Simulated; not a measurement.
# Reading a saddle point

A first-order saddle point of SnH$_{6}$S, singlet, PBE0-D4/def2-TZVP, with one imaginary mode of 1345i cm⁻¹:

```tsv
atom	x (Å)	y (Å)	z (Å)
Sn1	-0.8116	-0.2147	-0.3934
S2	1.5254	-0.5616	1.1049
H3	-0.5081	-1.6092	-1.3091
H4	-1.6729	-0.4204	1.0677
H5	-1.7131	0.9531	-1.2864
H6	1.2592	0.4792	-0.2058
H7	0.7389	0.9367	-0.9133
H8	1.1823	0.4369	1.9356
```

Program: an electronic-structure code. Basis: def2-TZVPP and def2-QZVPP. Cores are frozen in the correlated methods. Filled d shells of the heavier atoms are correlated. Core potentials replace the inner electrons of the atoms past krypton. The def2 sets are not built for correlating such inner shells, so the correlated values are less sure here. Extrapolation: Hartree–Fock as exp(−7.88 √X), correlation as X^−2.97.

Which contacts change along the imaginary mode, and what lies on either side? (Judge from chemistry; the calculation decides.)

The calculation gives: The step is SnH₄S ([SH][SnH3]) + H₂ → SnH₄ + H₂S, with the molecules in contact on both sides. Shortening one way: Sn1–H7, S2–H6; lengthening the same way: Sn1–S2, H6–H7.
```csv
pair,one side (Å),saddle (Å),other side (Å)
Sn1–H7,4.15,2.00,1.70
S2–H6,3.15,1.69,1.34
Sn1–S2,2.41,2.80,3.86
H6–H7,0.75,0.99,3.28
```

Which side is lower, and how far does the saddle lie above each? (Judge from chemistry; the value comes from the calculation.)

By the calculation: The side with Sn1–S2, H6–H7 short is lower by 0.404 eV; the saddle lies 2.261 eV above it and 1.857 eV above the other (CCSD(T) at an estimated basis limit (MP2 extrapolated from triple and quadruple zeta, plus CCSD(T) − MP2 in triple zeta); electronic energies).

No T1 diagnostic of these runs exceeds 0.016.

Labels in which every atom is bracketed show which atoms are joined, not bond orders.

For scale, one of the runs: CCSD(T)/def2-TZVPP, 176 basis functions, launched by `dft run in.yaml --threads 2 --pin off --events-out ev --progress --plain --max-ram 4352MiB`. Hardware: 2 CPU threads, shared host. Wall time 33 s; peak host memory 1.7 GiB.
